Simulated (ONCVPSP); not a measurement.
PBE ONCV dataset for protactinium, scalar-relativistic all-electron reference.

```
Element                 : Pa (Z = 91)
Generator               : ONCVPSP 4.0.1
Type                    : optimised norm-conserving Vanderbilt (ONCV)
Functional              : PBE
Relativity              : scalar-relativistic
Frozen core             : [Xe] 4f14 5d10
Valence charge          : 13
Reference configuration : 5f2 6s2 6p6 6d1 7s1.5 7p0.5
Partial waves           : 6s+7s: rc 2.25 bohr, ncon 4, nbas 7, qcut 4.1 1/bohr, 3 projectors, debl 0.8 Ha; 6p+7p: rc 2.80 bohr, ncon 5, nbas 8, qcut 5 1/bohr, 2 projectors; 6d: rc 4.00 bohr, ncon 4, nbas 8, qcut 4.5 1/bohr, 1 projector; 5f: rc 1.90 bohr, ncon 4, nbas 9, qcut 8.9 1/bohr, local
Local potential         : the f channel
Core correction         : Teter function, fcfact 5.25, rcfact 1.65
```

**Question.** Estimate the cutoffs (Ha) at which the residual kinetic energy of the hardest occupied pseudo-wave falls to 1 and 0.1 mHa per electron.

**Answer.** 31 Ha and 35 Ha.

**Question.** Does the potential have ghost states?

**Answer.** Ghosts flagged at negative energy: s at -246.5 eV; GHOST(+) flagged for d at 19.0 eV, p at 29.7 eV, s at 104.7 eV. A true bound ghost makes a file unfit for plane-wave use.

**Question.** Which valence shell sets the plane-wave cutoff?

**Answer.** 5f: 31 Ha for 1 mHa per electron, against 9 Ha for 6p.

Its largest configuration-test error is -32 meV (5f2 6s2 6p6 6d1 7s0 7p0). 1 of 4 tests not solved or not reliable.

Cost: the ONCVPSP run behind this took 5.6 s (wall time) on one thread (processor not recorded).
